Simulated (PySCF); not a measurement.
Correlation energy of Fr (francium, neutral)

[Rn] 6d1, 2D determinant (an excited configuration). All numbers are calculated (PySCF 2.14, the spin-free X2C one-electron Hamiltonian (Gaussian nucleus), in aug-cc-pwCVTZ-X2C (12s11p9d5f, 125 functions)). Frozen: [Xe] 4f14 5d10; 9 electrons correlated.

```csv
level,correlation energy (mhartree)
CCSD,-152.53
(T),-4.50
CCSD(T),-157.03
```

Diagnostics: T1 = 0.042, D1 = 0.1758, largest double amplitude 0.017.

Task: Is a single reference adequate?

Result: Largely. T1 is above 0.03 while the doubles stay small, so the singles mainly relax the orbitals.
